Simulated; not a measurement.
Mc I, 115 electrons, occupied as [Rn] 5f13 6d9 7s1 7p6 (a chosen configuration; the ground configuration is not known).

Method: scalar-relativistic Kohn-Sham, PBE, spin-polarised, spherical densities, point nucleus; open shells are filled with parallel spins first (spin-orbit coupling, left out, can overturn this in heavy ions); computed with a radial shooting solver on a logarithmic mesh with Libxc functionals.

Energy parts (eV):
| part | energy |
|---|---|
| total | -1378314.25 |
| kinetic | 1924836.36 |
| electron-nucleus | -3764792.81 |
| Hartree | 481256.04 |
| exchange-correlation | -19613.84 |

Orbitals (lengths in bohr, moments of r in powers of bohr):
1s up: occ. 1; eigenvalue (eV) -209221.7; <1/r> 209.5
1s down: occ. 1; eigenvalue (eV) -209221.7; <1/r> 209.5
2s up: occ. 1; eigenvalue (eV) -43246.26; <1/r> 49.10
2s down: occ. 1; eigenvalue (eV) -43246.17; <1/r> 49.10
2p up: occ. 3; eigenvalue (eV) -31428.87; <1/r> 32.56
2p down: occ. 3; eigenvalue (eV) -31428.78; <1/r> 32.56
3s up: occ. 1; eigenvalue (eV) -11677.81; <1/r> 17.17
3s down: occ. 1; eigenvalue (eV) -11677.47; <1/r> 17.17
3p up: occ. 3; eigenvalue (eV) -8547.122; <1/r> 12.76
3p down: occ. 3; eigenvalue (eV) -8546.733; <1/r> 12.76
3d up: occ. 5; eigenvalue (eV) -6831.722; <1/r> 11.41
3d down: occ. 5; eigenvalue (eV) -6831.377; <1/r> 11.41
4s up: occ. 1; eigenvalue (eV) -3402.402; <1/r> 7.434
4s down: occ. 1; eigenvalue (eV) -3402.114; <1/r> 7.434
4p up: occ. 3; eigenvalue (eV) -2394.595; <1/r> 5.821
4p down: occ. 3; eigenvalue (eV) -2394.364; <1/r> 5.821
4d up: occ. 5; eigenvalue (eV) -1742.833; <1/r> 5.189
4d down: occ. 5; eigenvalue (eV) -1742.568; <1/r> 5.189
4f up: occ. 7; eigenvalue (eV) -1151.926; <1/r> 4.818
4f down: occ. 7; eigenvalue (eV) -1151.554; <1/r> 4.818
5s up: occ. 1; eigenvalue (eV) -927.5797; <1/r> 3.519
5s down: occ. 1; eigenvalue (eV) -926.6771; <1/r> 3.520
5p up: occ. 3; eigenvalue (eV) -590.5520; <1/r> 2.801
5p down: occ. 3; eigenvalue (eV) -589.4734; <1/r> 2.802
5d up: occ. 5; eigenvalue (eV) -349.9271; <1/r> 2.402
5d down: occ. 5; eigenvalue (eV) -348.7993; <1/r> 2.402
6s up: occ. 1; eigenvalue (eV) -195.9409; <1/r> 1.641
6s down: occ. 1; eigenvalue (eV) -194.8952; <1/r> 1.641
5f up: occ. 7; eigenvalue (eV) -131.0360; <1/r> 1.992
5f down: occ. 6; eigenvalue (eV) -129.8953; <1/r> 1.993
6p up: occ. 3; eigenvalue (eV) -99.6784; <1/r> 1.255
6p down: occ. 3; eigenvalue (eV) -98.5615; <1/r> 1.257
6d up: occ. 5; eigenvalue (eV) -32.0993; <1/r> 0.9357
6d down: occ. 4; eigenvalue (eV) -30.8286; <1/r> 0.9364
7s up: occ. 1; eigenvalue (eV) -25.3862; <1/r> 0.6836
7s down: occ. 0; eigenvalue (eV) -24.1819; <1/r> 0.6772
7p up: occ. 3; eigenvalue (eV) -7.0355; <1/r> 0.4511
7p down: occ. 3; eigenvalue (eV) -6.5181; <1/r> 0.4381

The highest occupied level is 7p down at -6.518 eV. The configuration is held as typed, so some empty levels lie below it. The density falls to 0.001 e/bohr^3 at r = 4.92 bohr.

Time and hardware: the calculation behind this took 0.49 s on one thread (processor not recorded).
